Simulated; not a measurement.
All-electron atom: Og in [Rn] 5f14 6d9 7s2 7p6 7d1 (a chosen configuration; the ground configuration is not known). All-electron calculation, Dirac Kohn-Sham, PBEsol, spin-unpolarised, spherical densities, finite nucleus; open shells fill j = l - 1/2 first; Fermi nuclear charge, rms radius 6.14 fm (estimated from 0.836 A^(1/3) + 0.57 fm). Program: a radial shooting solver on a logarithmic mesh with Libxc functionals.

Unscreened Slater integrals over Kohn-Sham orbitals (eV). Large and small components are both included. Empty in this configuration: 7d5/2.

| integral | value |
|---|---|
| F0(7d3/2,7d3/2) | 3.6677 |
| F2(7d3/2,7d3/2) | 1.7164 |
| F0(7d3/2,7p3/2) | 4.8969 |
| F2(7d3/2,7p3/2) | 1.6985 |
| G1(7d3/2,7p3/2) | 1.5607 |
| G3(7d3/2,7p3/2) | 0.95444 |
| F0(7d3/2,7p1/2) | 5.0403 |
| G1(7d3/2,7p1/2) | 0.61505 |
| F0(7d3/2,7s1/2) | 5.0770 |
| G2(7d3/2,7s1/2) | 0.27461 |
| F0(7d3/2,7d5/2) | 3.3807 |
| F2(7d3/2,7d5/2) | 1.5640 |
| G2(7d3/2,7d5/2) | 1.5528 |
| G4(7d3/2,7d5/2) | 0.97108 |
| F0(7p3/2,7p3/2) | 9.0418 |
| F2(7p3/2,7p3/2) | 4.9378 |
| F0(7p3/2,7p1/2) | 10.189 |
| G2(7p3/2,7p1/2) | 4.3078 |
| F0(7p3/2,7s1/2) | 10.536 |
| G1(7p3/2,7s1/2) | 4.3080 |
| F0(7p3/2,7d5/2) | 4.2737 |
| F2(7p3/2,7d5/2) | 1.2630 |
| G1(7p3/2,7d5/2) | 0.99636 |
| G3(7p3/2,7d5/2) | 0.61310 |
| F0(7p1/2,7p1/2) | 12.229 |
| F0(7p1/2,7s1/2) | 12.953 |
| G1(7p1/2,7s1/2) | 8.8530 |
| F0(7p1/2,7d5/2) | 4.3616 |
| G3(7p1/2,7d5/2) | 0.22799 |
| F0(7s1/2,7s1/2) | 13.865 |
| F0(7s1/2,7d5/2) | 4.3843 |
| G2(7s1/2,7d5/2) | 0.13876 |
| F0(7d5/2,7d5/2) | 3.1522 |
| F2(7d5/2,7d5/2) | 1.4766 |
| F4(7d5/2,7d5/2) | 0.92348 |

Time and hardware: the calculation behind this took 0.31 s of wall time on one thread (processor not recorded).
